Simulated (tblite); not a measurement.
Compound: C7H11N.
Bonds: C1–C2 (double), C2–C3, C3–C4 (double), C3–C5, C5–C6 (double), C5–C7, C7–N8. Hydrogens: H9, H10 on C1; H11 on C2; H12, H13 on C4; H14, H15 on C6; H16, H17 on C7; H18, H19 on N8.

Computed with GFN2-xTB (tblite), gas phase: Langevin dynamics at 400 K from the optimised GFN2-xTB geometry, time step 0.5 fs, friction 0.01 fs⁻¹, 2000 steps. The instantaneous temperature is 2·E(kin)/(3Nk) with all 3N coordinates.

```
t (fs)  T (K)  E(pot) above start (eV)  C1=C2 (Å)  C2–C3 (Å)  C3=C4 (Å)  C3–C5 (Å)  C5=C6 (Å)  C1–H9 (Å)  C1–C2–C3–C4 (°)
     0    325                    0.000      1.328      1.457      1.333      1.486      1.322      1.077              172
    25    237                    0.559      1.353      1.477      1.349      1.468      1.319      1.059             -177
    50    279                    0.751      1.350      1.436      1.338      1.471      1.316      1.101             -160
    75    291                    0.746      1.331      1.466      1.337      1.470      1.339      1.086             -171
   100    288                    0.765      1.326      1.507      1.289      1.512      1.335      1.055             -163
   125    292                    0.778      1.320      1.432      1.303      1.537      1.311      1.077             -161
   150    390                    0.511      1.339      1.453      1.358      1.513      1.320      1.128              179
   175    397                    0.522      1.334      1.475      1.378      1.470      1.308      1.071             -175
   200    324                    0.575      1.322      1.484      1.317      1.500      1.310      1.092              179
   225    284                    0.658      1.332      1.458      1.303      1.515      1.358      1.097             -175
   250    305                    0.708      1.291      1.459      1.332      1.453      1.355      1.040             -171
   275    363                    0.790      1.309      1.487      1.339      1.493      1.320      1.101             -162
   300    337                    0.888      1.343      1.445      1.339      1.467      1.305      1.069             -165
   325    258                    0.798      1.348      1.531      1.346      1.505      1.325      1.056             -172
   350    280                    0.869      1.325      1.481      1.332      1.434      1.369      1.141             -174
   375    402                    0.626      1.346      1.488      1.324      1.474      1.335      1.065              176
   400    230                    0.864      1.323      1.498      1.364      1.424      1.300      1.086              145
   425    332                    0.432      1.334      1.461      1.338      1.450      1.332      1.099              156
   450    354                    0.527      1.343      1.434      1.294      1.518      1.338      1.070              167
   475    296                    0.852      1.358      1.478      1.304      1.498      1.326      1.081              176
   500    345                    0.723      1.310      1.481      1.336      1.505      1.331      1.115              180
   525    335                    0.932      1.331      1.426      1.337      1.547      1.310      1.063             -172
   550    305                    0.781      1.349      1.466      1.305      1.556      1.339      1.097             -174
   575    388                    0.685      1.344      1.395      1.332      1.464      1.341      1.105              166
   600    423                    0.661      1.336      1.444      1.346      1.499      1.312      1.064              156
   625    476                    0.695      1.320      1.461      1.334      1.530      1.279      1.077              151
   650    430                    0.727      1.309      1.443      1.331      1.492      1.361      1.127              141
   675    401                    0.807      1.324      1.460      1.344      1.496      1.356      1.062              147
   700    354                    0.904      1.343      1.442      1.321      1.504      1.308      1.064              150
   725    283                    0.935      1.325      1.406      1.335      1.545      1.327      1.140              146
   750    249                    0.849      1.332      1.416      1.354      1.475      1.343      1.035              157
   775    407                    0.561      1.322      1.396      1.355      1.487      1.325      1.045              169
   800    308                    0.795      1.332      1.443      1.344      1.496      1.319      1.120             -178
   825    354                    0.621      1.306      1.441      1.344      1.523      1.288      1.099             -172
   850    294                    0.835      1.341      1.441      1.366      1.485      1.356      1.023             -164
   875    449                    0.519      1.359      1.491      1.339      1.521      1.346      1.079              174
   900    514                    0.627      1.324      1.443      1.315      1.507      1.277      1.112              173
   925    439                    0.795      1.279      1.453      1.367      1.534      1.329      1.070             -171
   950    398                    0.889      1.342      1.417      1.336      1.427      1.337      1.048              174
   975    375                    0.800      1.381      1.464      1.341      1.501      1.341      1.097             -173
  1000    282                    0.895      1.323      1.443      1.329      1.488      1.313      1.107             -162
```

Task: From 500 fs on, how do temperature and potential energy compare with equipartition?

Result: The mean temperature of these 21 frames is 372 K against the target 400 K, and the mean potential energy 0.76 eV against 51 × kT/2 = 0.88 eV for 51 classical harmonic modes. For 19 atoms in a canonical ensemble the temperature itself scatters by T·√(2/(3N)) = 75 K; here its standard deviation is 69 K. The whole run lasts only 10 friction times of 100 fs, so these averages carry a wide statistical error.

Task: What are the kinetic and total energies of the listed frame with the highest potential energy?

Result: The one at 725 fs, 0.935 eV above the start. Its kinetic energy is 3NkT/2 = 0.695 eV at 283 K, so the sum is 1.63 eV; over the listed frames the sum runs from 0.80 to 1.89 eV, since the thermostat adds and removes energy.

Task: How much do the listed bonds fluctuate from 500 fs on?

Result: 
```tsv
bond	at the start (Å)	mean (Å)	standard deviation (Å)
C1=C2	1.328	1.330	0.020
C2–C3	1.457	1.442	0.025
C3=C4	1.333	1.339	0.015
C3–C5	1.486	1.504	0.029
C5=C6	1.322	1.326	0.023
C1–H9	1.077	1.083	0.031
```

The motion is classical and holds no zero-point motion.

What follows is the cost of the whole dynamics run. On one thread, Arm Neoverse V1 (aarch64), on a shared host, this took 13 s of wall time and 0.18 GiB of memory at its peak.
